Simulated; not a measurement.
All-electron atom: Es II in [Rn] 5f11 7s1 (the NIST ground configuration). Calculated with a radial shooting solver on a logarithmic mesh with Libxc functionals: Dirac Kohn-Sham, PW91, spin-unpolarised, spherical densities, finite nucleus; open shells fill j = l - 1/2 first; Fermi nuclear charge, rms radius 5.85 fm (estimated from 0.836 A^(1/3) + 0.57 fm).

Normalised radial functions P(r) = r R(r) (large component), r in bohr:

r,5d5/2,5f5/2,7s1/2
0.001814,0.0001,0.0000,0.0372
0.002129,0.0002,0.0000,0.0398
0.002498,0.0003,0.0000,0.0421
0.002931,0.0005,0.0000,0.0442
0.003413,0.0007,0.0000,0.0457
0.004005,0.0011,0.0000,0.0465
0.0047,0.0017,0.0000,0.0463
0.005515,0.0027,0.0000,0.0449
0.006472,0.0042,0.0001,0.0418
0.007595,0.0064,0.0001,0.0368
0.008913,0.0098,0.0002,0.0296
0.01046,0.0149,0.0003,0.0199
0.01218,0.0219,0.0005,0.0084
0.01429,0.0326,0.0009,-0.0059
0.01677,0.0480,0.0015,-0.0218
0.01968,0.0696,0.0026,-0.0381
0.02309,0.0994,0.0043,-0.0530
0.0271,0.1392,0.0073,-0.0641
0.0318,0.1906,0.0121,-0.0685
0.03732,0.2540,0.0198,-0.0636
0.04344,0.3237,0.0310,-0.0484
0.05098,0.4020,0.0489,-0.0212
0.05983,0.4756,0.0753,0.0148
0.07021,0.5286,0.1128,0.0532
0.08239,0.5402,0.1636,0.0840
0.09669,0.4875,0.2286,0.0958
0.1135,0.3526,0.3058,0.0795
0.1332,0.1323,0.3890,0.0332
0.155,-0.1368,0.4627,-0.0296
0.1819,-0.4340,0.5175,-0.0944
0.2135,-0.6702,0.5281,-0.1304
0.2505,-0.7619,0.4738,-0.1146
0.294,-0.6482,0.3415,-0.0432
0.345,-0.3210,0.1319,0.0609
0.4048,0.1596,-0.1359,0.1532
0.4751,0.6771,-0.4263,0.1864
0.5531,1.0801,-0.6816,0.1387
0.649,1.3108,-0.8862,0.0153
0.7616,1.3098,-0.9965,-0.1371
0.8938,1.1214,-1.0079,-0.2564
1.049,0.8363,-0.9375,-0.2924
1.231,0.5466,-0.8137,-0.2261
1.444,0.3127,-0.6658,-0.0720
1.695,0.1555,-0.5170,0.1314
1.973,0.0695,-0.3889,0.3271
2.316,0.0253,-0.2753,0.4944
2.718,0.0076,-0.1858,0.5935
3.189,0.0018,-0.1191,0.6131
3.742,0.0003,-0.0719,0.5596
4.392,0.0000,-0.0403,0.4534
5.154,0.0000,-0.0206,0.3260
6.048,0.0000,-0.0096,0.2087
7.041,0.0000,-0.0041,0.1202
8.262,0.0000,-0.0014,0.0550
9.696,0.0000,-0.0004,0.0203
11.38,0.0000,-0.0001,0.0061

5d5/2: eigenvalue -132.01 eV, 2 radial nodes at r = 0.144, 0.385 bohr, <r> = 0.771 bohr, 90 % of the charge inside 1.12 bohr. 5f5/2: eigenvalue -12.032 eV, 1 radial node at r = 0.374 bohr, <r> = 1.14 bohr, 90 % of the charge inside 1.84 bohr. 7s1/2: eigenvalue -9.475 eV, 6 radial nodes at r = 0.0134, 0.0562, 0.145, 0.315, 0.660, 1.53 bohr, <r> = 3.54 bohr, 90 % of the charge inside 5.16 bohr.

The run behind this took 0.25 s (wall time) on one thread (processor not recorded).
